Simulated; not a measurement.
A set of 12 reactions (ligand exchange), with CCSD(T)/CBS values in kJ/mol:

```tsv
reaction	ΔE
`[AlH2][O][GaH][SiH3]` + `[OH][Ga]([F])[F]` → `[F][Ga]([F])[O][SiH3]` + `[AlH2][O][GaH2]`	-75.2
`[SiH3]/N=C\N[SiH3]` + `C[O][In]([OH])[OH]` → `C[O][In]([OH])[O][SiH3]` + `N/C=N/[SiH3]`	-73.3
`C[CH](C)[Zn][NH2]` + CH₃SH → `C[S][Zn][CH](C)C` + NH₃	-71.6
`[SiH3]N[SiH](Cl)Cl` + CH₃NH₂ → `CN[SiH](Cl)Cl` + `N[SiH3]`	7.1
`C#C[S][GaH][F]` + H₂S → `[F][GaH][SH]` + `C#CS`	-5.7
`[SiH3]O[SiH2][GaH2]` + `[NH2][Ga]([F])[F]` → `[F][Ga]([F])[NH][GaH2]` + `[SiH3]O[SiH3]`	-59.3
`CCB(C)N` + H–F → `CB(N)F` + `CC`	-141.4
`O=[C]([SiH3])[AlH][OH]` + `[CH3][AlH][TeH]` → `[CH3][AlH][Te][SiH3]` + `O=[CH][AlH][OH]`	-84.2
`[OH][Sc]([F])[O][SiH3]` + `O[CH2][ZnH]` → `[SiH3]O[CH2][ZnH]` + `[OH][Sc]([OH])[F]`	16.7
`C[SiH]([SiH3])BO` + PH₃ → `[SiH3]P` + `C[SiH2]BO`	-13.2
`[NH2][In]([F])[CH]=O` + H–F → `[NH2][In]([F])[F]` + `C=O`	-69.0
`[OH][Sc]([F])[O][SiH3]` + HCl → `[OH][Sc]([Cl])[O][SiH3]` + H–F	-2.0
```

Program: an electronic-structure code. Geometries: PBE0-D4/def2-TZVP. ΔE: electronic, gas phase. CBS: MP2 limit from def2 TZ/QZ plus the TZ coupled-cluster correction, frozen cores. This one scheme is used for every species. Double bonds are as drawn, so ΔE can hold a change between cis and trans. Functionals use def2-TZVPP. B3LYP here is the variant with VWN-RPA as its local correlation; programs differ in this. def2 core potentials past Kr. For Ga, In, Sc, Te outer-core shells are correlated without core-valence functions, which leaves a few kJ/mol of doubt a bond. Scalar relativity is left out up to krypton. Each species was taken in one conformer, which may not be the lowest.

Q: Give the mean, mean absolute and largest difference (level minus CCSD(T)/CBS, kJ/mol) for: PBE-D4, r2SCAN-D4, PBE0-D4, ωB97M-V, PBE, r2SCAN, PBE0, B3LYP, HF/def2-TZVPP, MP2/def2-TZVPP, SCS-MP2/def2-TZVPP, MP2/def2-QZVPP, HF/CBS(def2), MP2/CBS(def2). (Estimate.)

A: Computed: 
```
             level   mean  mean absolute  largest
            PBE-D4    8.3            9.1     25.9
         r2SCAN-D4    1.7            4.5    -13.2
           PBE0-D4    4.0            5.5     19.1
           ωB97M-V    0.0            3.6     -9.2
               PBE    7.1            9.5     25.7
            r2SCAN    1.4            4.7    -15.5
              PBE0    2.9            5.6     16.1
             B3LYP   -0.2            5.7    -23.3
     HF/def2-TZVPP  -13.3           13.8    -36.9
    MP2/def2-TZVPP   -2.0            3.8    -10.3
SCS-MP2/def2-TZVPP   -3.2            5.5    -15.5
    MP2/def2-QZVPP   -2.5            3.5     -9.3
      HF/CBS(def2)  -13.7           14.5    -36.6
     MP2/CBS(def2)   -2.6            3.5    -11.2
```

The largest T1 diagnostic in the set is 0.018, for `[NH2][In]([F])[CH]=O` (customary mark 0.02).

CCSD(T)/CBS is a level of theory with its own doubt, and the functionals carry their triple-zeta basis error, so these figures describe this set and don't rank the functionals.

Wall times of runs on species here (2 to 16 atoms): PBE-D4/def2-TZVPP single point (45 runs), 0.2 to 9 s each on 2 to 4 threads, plus one NVIDIA H100 GPU for one of the runs; B97M-V/def2-TZVPP single point (43 runs), 0.45 to 25 s each on 2 to 4 threads, plus one NVIDIA H100 GPU for one of the runs; MP2/def2-QZVPP single point (29 runs), 4.1 to 40 s each on 2 to 4 threads, plus one NVIDIA H100 GPU for 2 of the runs; PBE0-D4/def2-TZVP vibrational analysis (42 runs), 1.2 s to 5.1 min each on 2 to 4 threads, plus one NVIDIA H100 GPU for one of the runs. They ran on various AMD EPYC, Arm Neoverse and Intel Xeon processors (where recorded). Some hosts and some GPUs were shared, so the times are rough. The program was a development build.
